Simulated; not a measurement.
Reactions of CH5FN2OW (`C[O][W](=[NH])(=[NH])[F]`).

Gas-phase electronic energies from the program, PBE0-D4/def2-TZVP geometries. CCSD(T)/CBS is the MP2 limit (def2-TZVPP, def2-QZVPP) plus CCSD(T) − MP2 in def2-TZVPP, frozen cores. This one scheme is used for every species. Functionals use def2-TZVPP. Elements past krypton have def2 core potentials. For W outer-core shells are correlated without core-valence functions, which leaves a few kJ/mol of doubt a bond. Each species was taken in one conformer, which may not be the lowest.

```
                                                                             reaction  B2PLYP (eV)  ωB97M-V (eV)  ωB97X-V (eV)
  `C[O][W](=[NH])(=[NH])[F]` + `C=NC(C)F` → `[CH3][W](=[NH])(=[NH])[F]` + `C=NC(F)OC`         1.30          1.21          1.25
               `C[O][W](=[NH])(=[NH])[F]` + NH₃ → `[NH]=[W](=[NH])([NH2])[F]` + CH₃OH         0.34          0.30          0.32
`C[O][W](=[NH])(=[NH])[F]` + `BC[SiH2]Cl` → `C[O][W](=[NH])(=[NH])[Cl]` + `BC[SiH2]F`        -0.52         -0.41         -0.38
                              `C[O][W](=[NH])(=[NH])[F]` → `C[N]=[W]([NH2])(=[O])[F]`        -1.09         -1.00         -1.03
                 `C[O][W](=[NH])(=[NH])[F]` + HCl → `C[O][W](=[NH])(=[NH])[Cl]` + H–F        -0.08         -0.02          0.02
                 `C[O][W](=[NH])(=[NH])[F]` + H₂O → `C[O][W](=[NH])(=[NH])[OH]` + H–F         0.35          0.35          0.37
                 `C[O][W](=[NH])(=[NH])[F]` + H–F → `[NH]=[W](=[NH])([F])[F]` + CH₃OH        -0.18         -0.21         -0.23
           `C[O][W](=[NH])(=[NH])[F]` + `BNB` → `BN(B)C` + `[NH]=[W](=[NH])([OH])[F]`        -0.07         -0.12         -0.10
                `C[O][W](=[NH])(=[NH])[F]` + H₂O → `[NH]=[W](=[NH])([OH])[F]` + CH₃OH         0.10          0.08          0.08
     `C[O][W](=[NH])(=[NH])[F]` + `N=C(N)S` → `CSC(=N)N` + `[NH]=[W](=[NH])([OH])[F]`        -0.39         -0.44         -0.41
```

**Question.** Give the CCSD(T)/CBS values in the same order. (An estimate is asked.)

**Answer.** Computed: 1.24, 0.29, -0.53, -1.01, -0.18, 0.29, -0.09, -0.13, 0.13, -0.44 eV.

Largest T1 diagnostic: 0.020, for `C[N]=[W]([NH2])(=[O])[F]`.

Wall times of runs on species here (2 to 12 atoms): PBE0-D4/def2-TZVPP single point (21 runs), 0.15 to 11 s each on 2 to 4 threads, plus one NVIDIA H100 GPU for one of the runs; B97M-V/def2-TZVPP single point (19 runs), 0.45 to 16 s each on 2 to 4 threads, plus one NVIDIA H100 GPU for one of the runs; MP2/def2-QZVPP single point (15 runs), 5 to 36 s each on 2 to 4 threads, plus one NVIDIA H100 GPU for one of the runs; PBE0-D4/def2-TZVP vibrational analysis (18 runs), 0.8 s to 4.1 min each on 2 to 4 threads. They ran on various AMD EPYC, Arm Neoverse and Intel Xeon processors (where recorded). Some hosts and some GPUs were shared with other jobs. The program was a development build.
